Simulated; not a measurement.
Results of a calculation; reference values are marked as such.
Species: Pa75+. Configuration: [Ne] 3s2 3p4. Level of theory: Dirac Kohn-Sham, exchange-only PBE, spin-unpolarised, spherical densities, finite nucleus; open shells fill j = l - 1/2 first; Fermi nuclear charge, rms radius 5.6995 fm (a radial shooting solver on a logarithmic mesh with Libxc functionals).

Normalised radial functions P(r) = r R(r) (large component), r in bohr:

r	3p3/2
0.0008493	0.0093
0.001054	0.0138
0.001298	0.0202
0.001611	0.0300
0.001999	0.0443
0.002481	0.0651
0.003079	0.0951
0.003821	0.1381
0.004743	0.1988
0.005839	0.2795
0.007247	0.3930
0.008995	0.5436
0.01116	0.7362
0.01385	0.9707
0.0172	1.2363
0.02134	1.5044
0.02628	1.7153
0.03261	1.8054
0.04047	1.6618
0.05023	1.1869
0.06234	0.3430
0.07737	-0.7805
0.09603	-1.9269
0.1182	-2.7063
0.1467	-2.8748
0.1821	-2.3586
0.226	-1.4766
0.2805	-0.6788
0.3482	-0.2158
0.4321	-0.0438

3p3/2: eigenvalue -9718.7 eV, 1 radial node at r = 0.0669 bohr, <r> = 0.146 bohr, 90 % of the charge inside 0.216 bohr.

Timing: the run behind this took 0.05 s of wall time on one thread (processor not recorded).
